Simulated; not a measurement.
Reactions of CH$_{5}$AlFNO (`[NH2][AlH][O]CF`).

Program: an electronic-structure code. Geometries: PBE0-D4/def2-TZVP. ΔE: electronic, gas phase. CBS: MP2 limit from def2 TZ/QZ plus the TZ coupled-cluster correction, frozen cores. This one scheme is used for every species, atoms too. For atomizations the MP2-based limit and the directly extrapolated one differ by several kJ/mol either way, and by 10 to 25 for some Ge, Se and Sn compounds, so smaller differences from it don't rank the levels. No spin–orbit coupling; open shells (•) take unrestricted orbitals. Spin–orbit coupling would lower the free atoms: a little for Al, C, F, O. For Br outer-core shells are correlated without core-valence functions, so the limit isn't a true one: a few kJ/mol of doubt a bond, and 10 to 20 or more in all where bonds break to atoms. Scalar relativity is left out up to krypton. One conformer a species, not always the lowest. Close contacts that the SMILES don't draw, and that count in the energies: Br···Al 2.84 Å in `[NH2][AlH][CH2]Br`; Cl···B 2.28 Å in `B[SiH2][SiH2]Cl`.

(1) Order these by ΔE at CCSD(T)/CBS, lowest first. (Estimate.)
A. `[NH2][AlH][O]CF` → Al• + C• + F• + 5 H• + N• + O•
B. `[NH2][AlH][O]CF` + `BS` → `B[S][AlH][NH2]` + `OCF`
C. `[NH2][AlH][O]CF` + SiH₄ → `[NH2][AlH][O]C[SiH3]` + H–F
D. `[NH2][AlH][O]CF` + H₂ → `C[O][AlH][NH2]` + H–F
E. `[NH2][AlH][O]CF` + `B[SiH2][SiH2]Cl` → `[NH2][AlH][SiH2][SiH2]Cl` + `BOCF`
F. `[NH2][AlH][O]CF` + `CBr` → `[NH2][AlH][CH2]Br` + `OCF`
G. `[NH2][AlH][O]CF` + `C=O` → `[NH2][AlH2]` + `O=COCF`
H. `[NH2][AlH][O]CF` → `C[NH][Al]([OH])[F]`

Largest T1 diagnostic: 0.018, for Al•.

Answers

(1) H (-239.7 kJ/mol), D (-57.0 kJ/mol), E (-40.3 kJ/mol), C (-19.4 kJ/mol), B (+38.0 kJ/mol), G (+114.7 kJ/mol), F (+135.2 kJ/mol), A (+3653.5 kJ/mol).

Wall-clock times of runs on species here (2 to 13 atoms): PBE0-D4/def2-TZVP relaxation (18 runs), 0.15 to 83 s each on 2 to 4 threads, plus one NVIDIA H100 GPU for one of the runs; PBE0-D4/def2-TZVP vibrational analysis (14 runs), 0.15 s to 3.5 min each on 2 to 4 threads. They ran on various AMD EPYC, Arm Neoverse and Intel Xeon processors (where recorded). Some hosts and some GPUs were shared with other jobs. The program was a development build.
